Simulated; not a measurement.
Values are calculated unless marked as measured or tabulated.
The nuclear charge of neutral rutherfordium is varied continuously with 104 electrons held in [Rn] 5f14 6d2 7s2. Code: a radial shooting solver on a logarithmic mesh with Libxc functionals. Model: Dirac Kohn-Sham, BLYP, spin-unpolarised, spherical densities, finite nucleus; open shells fill j = l - 1/2 first; Fermi nuclear charge, rms radius 5.95 fm (estimated from 0.836 A^(1/3) + 0.57 fm). By the Hellmann-Feynman theorem dE/dZ = E(electron-nucleus)/Z, the electronic potential at the nucleus (averaged over a nucleus of fixed radius).

Z,E (hartree),E(electron-nucleus)/Z (hartree),HOMO,e(HOMO) (eV),<r> HOMO (bohr)
103.8,-38515.6839,-992.460,6d3/2,-0.931,2.930
104,-38714.5640,-996.342,6d3/2,-2.295,2.727
104.2,-38914.2217,-1000.24,6d3/2,-3.822,2.580
104.4,-39114.6595,-1004.14,6d3/2,-5.478,2.465
104.6,-39315.8803,-1008.07,6d3/2,-7.247,2.371
104.8,-39517.8870,-1012.00,6d3/2,-9.117,2.292
105,-39720.6827,-1015.96,6d3/2,-11.077,2.223

The central difference of E at Z = 104 is -996.344 hartree, to compare with the third column; the second derivative is -19.4 hartree.

Time and hardware: 7 timed runs behind this took 0.22 to 0.35 s of wall time each (median 0.23 s), on one thread (processor not recorded).
